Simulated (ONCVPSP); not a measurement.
## Pseudopotential generation for Cm (Z = 96): ONCV, PBE, scalar-relativistic.

* Element: Cm
* Generator: ONCVPSP 4.0.1
* Type: optimised norm-conserving Vanderbilt (ONCV)
* Functional: PBE
* Relativity: scalar-relativistic
* Frozen core: [Xe] 4f14 5d10
* Valence charge: 18
* Reference configuration: 5f7 6s2 6p6 (charge +3)
* Partial waves: 6s: rc 2.30 bohr, ncon 4, nbas 8, qcut 4.9 1/bohr, 2 projectors, debl 1.6 Ha; 6p: rc 2.00 bohr, ncon 4, nbas 7, qcut 6.5 1/bohr, 2 projectors, debl 2.4 Ha; d scattering state at 0.11 Ha: rc 1.75 bohr, ncon 4, nbas 8, qcut 6.4 1/bohr, local; 5f: rc 1.60 bohr, ncon 4, nbas 9, qcut 8.9 1/bohr, 2 projectors, debl 0.7 Ha
* Local potential: the d channel
* Core correction: Teter function, fcfact 5.5, rcfact 1.3

**Question.** Does the generator finish with these settings?

**Answer.** No. ONCVPSP 4.0.1 stopped with "test_data: rc < rc(lloc) for l = 3. Not allowed.": the input breaks a rule of the program: no channel may have a smaller radius than the local channel.

Cost: the ONCVPSP run behind this lasted 0.02 s of wall time on one thread (processor not recorded).
